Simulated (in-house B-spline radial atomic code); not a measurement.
RPA and G0W0 for neutral oganesson, [Rn] 5f14 6d10 7s2 7p6, as one setting changes: the highest l of the empty states. Start: r2SCAN. A dash marks a level of low quasi-particle weight. Computed with an all-electron radial atomic-structure program (B-spline basis): all electrons, scalar-relativistic (spin-free one-electron X2C), finite nucleus, each spin shell either full or empty, empty states to the listed l with an (l + 1/2)⁻⁴ tail; G0W0 by contour deformation at full frequency.

Without the two-electron picture change, the correlation of inner shells comes somewhat too large for so heavy an element.

Spin-orbit coupling, left out, splits p levels strongly here.

```csv
highest l of the empty states,RPA summed (Eh),RPA extrapolated (Eh),G0W0 level (eV)
5,-9.6054,-11.66,7p -11.133
6,?,?,?
7,-10.791,-11.648,7p -11.131
8,-11.034,-11.611,7p -11.126
9,?,?,?
10,-11.269,-11.542,7p -11.120
11,-11.326,-11.52,7p -11.119
```

Task: What belongs in the row for 6?

Result: RPA summed (Eh): -10.371; RPA extrapolated (Eh): -11.686; G0W0 level (eV): 7p -11.143.

Task: What belongs in the row for 9?

Result: RPA summed (Eh): -11.179; RPA extrapolated (Eh): -11.57; G0W0 level (eV): 7p -11.122.

Time and hardware: 7 timed runs behind this needed 8.8 to 17 s of wall time each (median 13 s), on one thread (processor not recorded).
